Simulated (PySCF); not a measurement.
Property card for (EtZn-mu-Cl)2 (C4H10Cl2Zn2)

Species: (EtZn-mu-Cl)2, C4H10Cl2Zn2 (singlet state).
Z-matrix (Å and degrees, PBE0-D3(BJ)/def2-SVP geometry), rows numbered from 1:
```
Zn
C   1  1.9622
C   2  1.5271  1  114.31
Cl  1  2.3298  2  137.74  3    94.86
Zn  4  2.3557  1   87.74  2  -166.28
C   5  1.9586  4  129.16  1   164.58
C   6  1.5263  5  112.82  4   -43.16
Cl  5  2.3206  4   91.52  1   -10.18
H   2  1.1033  1  107.28  3   122.57
H   2  1.1030  1  107.97  3  -123.32
H   3  1.1043  2  111.87  1   179.03
H   3  1.1021  2  112.20  1   -61.12
H   3  1.1021  2  112.11  1    59.21
H   6  1.1035  5  107.97  4    79.29
H   6  1.1026  5  108.26  4  -166.32
H   7  1.1023  6  112.05  5   -62.55
H   7  1.1040  6  112.11  5   177.56
H   7  1.1021  6  112.04  5    57.36
```

PBE0-D3(BJ)/def2-SVP geometry optimisation, gas phase (PySCF):

```
Point group                  : C1
Rotational constants A, B, C : 1.660, 0.401, 0.363 GHz
```

From CAM-B3LYP/def2-SVPD ground state and vertical TDDFT (core frozen in the response) (PySCF):

```
Dipole moment                                                     : 0.11 D
HOMO energy                                                       : -8.51 eV
LUMO energy                                                       : 0.00 eV
HOMO–LUMO gap                                                     : 8.51 eV
Lowest singlet excitation                                         : 5.96 eV (208 nm, f = 0.334)
Strongest line among the 15 lowest singlet transitions            : S1 at 5.96 eV (208 nm, f = 0.334)
Lowest triplet excitation (Tamm–Dancoff)                          : 5.13 eV
Static isotropic polarisability                                   : 126.7 au
Electronic spatial extent ⟨r²⟩ about the centre of nuclear charge : 3121 bohr²
```

B3LYP/pcSseg-1 (pcSseg-2 on Zn) ground state and GIAO shieldings, non-relativistic (PySCF):

```
13C chemical shifts (computed TMS as zero) by class : 13.9 (C3/C7), 7.9 (C2/C6) ppm
1H chemical shifts (computed TMS as zero) by class  : 1.36 (H11/H12/H13/H16/H17/H18), 0.84 (H9/H10/H14/H15) ppm
```

delta-SCF UKS SCAN, pcX-2 on the ionised atom (unc-x2c-TZVPall on a metal), pcseg-1 elsewhere, spin-free X2C; 2p3/2 from a spin–orbit splitting computed afterwards within the 2p shell (PySCF):

```
Core binding energies : Cl2p3/2 205.3 (Cl4/Cl8), C1s 289.8 (C2/C6), C1s 290.5 (C3/C7), Zn2p3/2 1026.6 (Zn1/Zn5), Cl1s 2828.0 (Cl4/Cl8) eV
```

Monoisotopic mass from the formula: 255.8742 u.

The dipole matches unit charges of opposite sign 0.02 Å apart (1 e·Å = 4.8032 D). A dipole of 0.11 D is allowed in C1, and pure rotational transitions are dipole-allowed. The polarisability is 18.78 Å³ as a volume (1 au = 0.148185 Å³), or 0.99 au for each of the 128 electrons. With B = h/(8π²I), that is 505.379 GHz u Å² over I, the principal moments of inertia are 304.4, 1259.3 and 1390.4 u Å² (most abundant isotopes).

 Metal 2p energies of this one-determinant scheme are less reliable than its 1s energies. NMR classes are plain means over equivalent atoms (diastereotopic ones count apart unless rotation or inversion swaps them), as if these changed places fast; in this geometry the members of some classes differ.

Cost: 4 timed runs behind this (inputs of 18 atoms) took 63 s to 4.4 min of wall time each, on 2 threads of Intel Xeon Platinum 8259CL. Of these: B3LYP/pcSseg-1 Zn:pcSseg-2 NMR shielding, 63 s; TDDFT CAM-B3LYP/def2-SVPD, 2.1 min; PBE0-D3(BJ)/def2-SVP geometry optimisation, 4.4 min. Each time covers all that its run computed. The hosts were shared, so the times are rough.
